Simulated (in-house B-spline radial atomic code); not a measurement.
Response of neutral radon as one setting changes: the share of exact exchange in a PBE hybrid. A dash marks a strongly mixed or unbound state. Computed with a B-spline radial code for spherical atoms: linear response of the closed shell [Xe] 4f14 5d10 6s2 6p6 with the functional's adiabatic kernel; scalar-relativistic (spin-free one-electron X2C), finite nucleus, no spin-orbit coupling, no double excitations, S, P, D and F terms only; shells from n = 4 respond. Only terms of natural parity with L up to 3 were computed.

Spin-orbit coupling is strong here, so these LS terms don't match observed levels.

```json
{"share of exact exchange in a PBE hybrid": "0", "lowest 1P (eV)": "6p → 7s 7.085", "lowest 3P, Tamm-Dancoff (eV)": "6p → 7s 6.881", "minus highest occupied level (eV)": "7.742", "α (bohr³)": "35.76"}
{"share of exact exchange in a PBE hybrid": "0.1", "lowest 1P (eV)": "6p → 7s 7.278", "lowest 3P, Tamm-Dancoff (eV)": "6p → 7s 7.060", "minus highest occupied level (eV)": "8.221", "α (bohr³)": "35.16"}
{"share of exact exchange in a PBE hybrid": "0.2", "lowest 1P (eV)": "6p → 7s 7.471", "lowest 3P, Tamm-Dancoff (eV)": "6p → 7s 7.239", "minus highest occupied level (eV)": "8.704", "α (bohr³)": "34.58"}
{"share of exact exchange in a PBE hybrid": "0.3", "lowest 1P (eV)": "?", "lowest 3P, Tamm-Dancoff (eV)": "?", "minus highest occupied level (eV)": "?", "α (bohr³)": "?"}
{"share of exact exchange in a PBE hybrid": "0.4", "lowest 1P (eV)": "6p → 7s 7.853", "lowest 3P, Tamm-Dancoff (eV)": "6p → 7s 7.591", "minus highest occupied level (eV)": "9.678", "α (bohr³)": "33.52"}
{"share of exact exchange in a PBE hybrid": "0.5", "lowest 1P (eV)": "6p → 7s 8.042", "lowest 3P, Tamm-Dancoff (eV)": "6p → 7s 7.766", "minus highest occupied level (eV)": "10.170", "α (bohr³)": "33.03"}
{"share of exact exchange in a PBE hybrid": "0.6", "lowest 1P (eV)": "6p → 7s 8.231", "lowest 3P, Tamm-Dancoff (eV)": "6p → 7s 7.938", "minus highest occupied level (eV)": "10.664", "α (bohr³)": "32.56"}
{"share of exact exchange in a PBE hybrid": "0.7", "lowest 1P (eV)": "6p → 7s 8.420", "lowest 3P, Tamm-Dancoff (eV)": "6p → 7s 8.109", "minus highest occupied level (eV)": "11.161", "α (bohr³)": "32.12"}
{"share of exact exchange in a PBE hybrid": "0.8", "lowest 1P (eV)": "?", "lowest 3P, Tamm-Dancoff (eV)": "?", "minus highest occupied level (eV)": "?", "α (bohr³)": "?"}
{"share of exact exchange in a PBE hybrid": "0.9", "lowest 1P (eV)": "6p → 7s 8.793", "lowest 3P, Tamm-Dancoff (eV)": "6p → 7s 8.444", "minus highest occupied level (eV)": "12.161", "α (bohr³)": "31.29"}
{"share of exact exchange in a PBE hybrid": "1", "lowest 1P (eV)": "6p → 7s 8.979", "lowest 3P, Tamm-Dancoff (eV)": "6p → 7s 8.609", "minus highest occupied level (eV)": "12.665", "α (bohr³)": "30.9"}
```

What belongs in the row for 0.8?

lowest 1P (eV): 6p → 7s 8.607; lowest 3P, Tamm-Dancoff (eV): 6p → 7s 8.278; minus highest occupied level (eV): 11.660; α (bohr³): 31.69.

What belongs in the row for 0.3?

lowest 1P (eV): 6p → 7s 7.662; lowest 3P, Tamm-Dancoff (eV): 6p → 7s 7.416; minus highest occupied level (eV): 9.190; α (bohr³): 34.04.

Cost: 8 timed runs behind this took 10 to 14 s of wall time each (median 13 s), on one thread of Arm Neoverse N1. The hosts were shared with other jobs.
